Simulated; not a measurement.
Correlation energies from several functionals, in hartree. Species: Hg+ [Xe] 4f14 5d10 6s1; Bi [Hg] 6p3; Og [Rn] 5f14 6d10 7s2 7p6; B2+ [He] 2s1. All-electron calculation, non-relativistic Kohn-Sham, exchange-only B88, spin-polarised, spherical densities, point nucleus. Program: a radial shooting solver on a logarithmic mesh with Libxc functionals. Every spin shell is full or empty, so the densities are truly spherical. Functionals are evaluated on that one density, not self-consistently.

\begin{tabular}{lrrrr}
functional & Hg+ & Bi & Og & B2+ \\ \hline
PW92 & -8.2764 & -8.6250 & -12.883 & -0.18947 \\
Wigner & -4.2693 & -4.4144 & -6.4039 & -0.11099 \\
PBE & -4.8748 & -5.0884 & -7.8549 & -0.055328 \\
LYP & -4.3112 & -4.4747 & -6.5793 & -0.067107 \\
P86 & -5.4730 & -5.7191 & -8.7816 & -0.057585 \\
TPSS & -4.8713 & -5.0838 & -7.8492 & -0.053528 \\
SCAN & -4.9075 & -5.1205 & -7.9052 & -0.052881 \\
B95 & -6.0436 & -6.3061 & -9.8515 & -0.068163 \\
\end{tabular}

Cost: 4 timed runs behind this took 0.08 to 0.38 s of wall time each, on one thread (processor not recorded).
